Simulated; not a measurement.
The same group exchange along the group O, S, Te.

Calculated with an electronic-structure code (gas phase, PBE0-D4/def2-TZVP geometries, no zero-point term in ΔE). CCSD(T)/CBS adds triple-zeta CCSD(T) − MP2 to the extrapolated MP2 energy (def2 sets, frozen cores). Functionals use def2-TZVPP. Elements past krypton have def2 core potentials. For Ge, Te outer-core shells are correlated without core-valence functions, which leaves a few kJ/mol of doubt a bond. Scalar relativity is left out up to krypton. Each species was taken in one conformer, which may not be the lowest.

```csv
reaction,MP2/CBS(def2) (kcal/mol),ωB97M-V (kcal/mol),r2SCAN-D4 (kcal/mol),CCSD(T)/CBS(def2) (kcal/mol)
`CNCO` + `[CH3][GeH3]` → `O[CH2][GeH3]` + `CNC`,12.8,12.6,13.1,12.5
`CNCS` + `[CH3][GeH3]` → `S[CH2][GeH3]` + `CNC`,2.2,2.6,2.8,2.3
`CNC[TeH]` + `[CH3][GeH3]` → `[GeH3][CH2][TeH]` + `CNC`,0.5,1.2,1.7,0.6
```

Largest T1 diagnostic: 0.011, for `S[CH2][GeH3]`.

Wall-clock times of runs on species here: PBE0-D4/def2-TZVP vibrational analysis (7 runs), 52 s to 2.5 min each. They ran on 2 to 4 threads of various AMD EPYC and Arm Neoverse processors (where recorded). Some shared hosts; development build.
